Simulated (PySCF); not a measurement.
Family: adamantane-like sesquioxide and sesquichalcogenide cages. Isolated molecules, 0 K electronic values unless said otherwise. Each species was relaxed from one start; no search for lower structures was made at this level. Multiplicities of some members were assumed. In the def2 sets, heavy atoms carry core potentials.

Level of theory: PySCF with ωB97X-D3(BJ)/def2-SVP // B3LYP-D3(BJ)/def2-SVP. All candidates: neutral, multiplicity 1. 

```yaml
LUMO: 0.65 eV
HOMO–LUMO gap: 9.98 eV
HOMO: -9.32 eV
```

Problem. Which member has these values?
A. In4O6
B. As4Se6
C. Sc4O6
D. Bi4O6

Solution. D, Bi4O6. The others give In4O6: -2.71 eV, 7.30 eV, -10.01 eV; As4Se6: -0.94 eV, 8.37 eV, -9.32 eV; Sc4O6: 0.53 eV, 9.39 eV, -8.86 eV
